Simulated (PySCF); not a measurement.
MP2, SCS-MP2 and SOS-MP2 from spin components

System: benzoquinone (C₆H₄O₂), singlet, geometry from GFN2-xTB. Level: MP2/3-21G (PySCF). Sums are taken with unrounded values, so a last digit can differ.

Here is a job for PySCF.
```python
from pyscf import gto, scf, mp

mol = gto.Mole()
mol.atom = '''
    O     2.617185    0.519148   -0.010824
    C     1.426228    0.282908   -0.005899
    C     0.411737    1.354708    0.041550
    C    -0.897307    1.095045    0.046964
    C    -1.426228   -0.282908    0.005899
    O    -2.617185   -0.519148    0.010824
    C    -0.411737   -1.354708   -0.041550
    C     0.897307   -1.095045   -0.046964
    H     0.796049    2.364949    0.071695
    H    -1.637875    1.882153    0.081761
    H    -0.796049   -2.364949   -0.071695
    H     1.637875   -1.882153   -0.081761
'''
mol.basis = '3-21g'
mol.charge = 0
mol.spin = 0
mol.verbose = 4
mol.build()

mf = scf.RHF(mol)
mf.kernel()

pt = mp.MP2(mf, frozen=8)
pt.kernel()
print('E(MP2) = %.10f' % pt.e_tot)
```

It gave an SCF energy of -377.099604 Eh, a same-spin correlation energy of -0.193355 Eh and an opposite-spin one of -0.565527 Eh.

Task: Work out the MP2, SCS-MP2 (6/5 and 1/3) and SOS-MP2 (1.3 and 0) correlation and total energies.

Result: MP2: -0.565527 + (-0.193355) = -0.758882 Eh, total -377.858486 Eh, as the program printed. SCS-MP2: 1.2 × (-0.565527) + (-0.193355)/3 = -0.743084 Eh, total -377.842688 Eh. SOS-MP2: 1.3 × (-0.565527) = -0.735185 Eh, total -377.834789 Eh. Opposite spins carry 75 % of the MP2 correlation; same-spin pairs are already kept apart by exchange.
